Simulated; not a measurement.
The numbers below are computed, except where a source is named.
Excited configurations of Np IV: one electron is placed in a higher orbital outside [Rn] 5f3. The ground configuration is [Rn] 5f4. Level of theory: Dirac Kohn-Sham, PBEsol, spin-unpolarised, spherical densities, point nucleus; open shells fill j = l - 1/2 first (a radial shooting solver on a logarithmic mesh with Libxc functionals). Excitation = E - E(ground); binding = E(ion) - E, where the ion is the core of charge +4; n* = 4/sqrt(2 binding) in atomic units, and the quantum defect is n - n*.

outer orbital,excitation (eV),binding (eV),n*,quantum defect,eigenvalue (eV),<r> (bohr)
6d3/2,5.386,28.954,2.742,3.258,-24.365,2.384
6f5/2,20.894,13.446,4.024,1.976,-11.341,4.605
7s1/2,6.992,27.348,2.821,4.179,-24.023,3.132
7p1/2,11.929,22.411,3.117,3.883,-19.590,3.573
7d3/2,19.798,14.542,3.869,3.131,-12.742,5.115
7f5/2,25.471,8.869,4.954,2.046,-7.714,7.912

The Delta-SCF ionisation energy is 34.340 eV (NIST Atomic Spectra Database: 33.8 eV, semi-empirical). Self-interaction in the functional shifts the binding energies and quantum defects, so they are the method's values and not measured ones. Spin polarisation and multiplet splitting are left out, so open shells lie too high by an amount that depends on their filling.

Beside tabulated values, note that spin-unpolarised runs miss the spin-polarisation part of the exchange energy of open shells.

Cost: 8 timed runs behind this took 0.3 to 0.34 s of wall time each (median 0.32 s), on one thread of Intel Xeon Platinum 8259CL. The hosts were shared with other jobs, which can slow a run.
